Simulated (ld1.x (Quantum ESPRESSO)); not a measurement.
**An odd input for ld1.x (Quantum ESPRESSO) 7.5 (Zr)**

Command:

```bash
ld1.x < Zr.in > Zr.out
```

Input:

```
&input
   title='Zr', zed=40., rel=2, dft='PBE', iswitch=3,
   config='[Kr] 4d2 5s1 5p1', rel_dist='average',
   nld=5, rlderiv=1.95, eminld=-6.0, emaxld=5.0, deld=0.02
 /
 &inputp
   pseudotype=2, tm=.true., lloc=2,
   nlcc=.false.,
   file_pseudopw='Zr.UPF', file_wfcaegen='ae.wfc', file_wfcncgen='nc.wfc', file_beta='beta', file_chi='chi'
 /
3
4S  1  0   2.00   0.00  1.80  1.80  0.0
4P  2  1   6.00   0.00  1.25  1.25  0.0
6D  3  2   2.00   0.00  1.65  1.65  0.0
 &test
   configts(1)='4s2 4p6 4d2 5s1 5p1'
 /
```

This is an input that runs to its end, with one change: label 4D replaced by a shell that config does not hold. The unchanged file is no sound one. A Bessel basis up to 400 Ry misses an occupied level by 0.02 Ry, so cutoffs and ghosts were not judged.

Problem. How does the run end?

Solution. The program refuses the input: "ld1_setup: no all electron for this ps".

```
Program LD1 v.7.5

 %%%%%%%%%%%%%%%%%%%%%%%%%%%%%%%%%%%%%%%%%%%%%%%%%%%%%%%%%%%%%%%%%%%%%%%%%%%%%%
     Error in routine ld1_setup (4):
     no all electron for this ps
 %%%%%%%%%%%%%%%%%%%%%%%%%%%%%%%%%%%%%%%%%%%%%%%%%%%%%%%%%%%%%%%%%%%%%%%%%%%%%%

     stopping ...
```
